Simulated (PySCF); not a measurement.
```xyz
8

C      0.7538    -1.1142    -0.0184
Si     1.0413     0.6333    -0.0598
Si    -0.9050     1.4105    -1.1487
Si    -0.9701    -0.7261    -0.1443
H      1.3353    -1.9898     0.2280
H      2.2144     1.2205     0.6491
H     -1.4792     2.1873     0.0216
H     -1.9905    -1.6215     0.4724
```

Charge 0, multiplicity 1.

Q: Give the Mulliken and meta-Löwdin atomic charges from PySCF 2.14.0 with B3LYP-D3(BJ)/def2-TZVP.

A: 
```tsv
atom	Mulliken (e)	meta-Löwdin (e)
C1	-0.33	-0.69
Si2	0.23	0.49
Si3	-0.15	-0.21
Si4	0.23	0.49
H5	0.14	0.14
H6	-0.02	-0.07
H7	-0.06	-0.09
H8	-0.02	-0.07
```
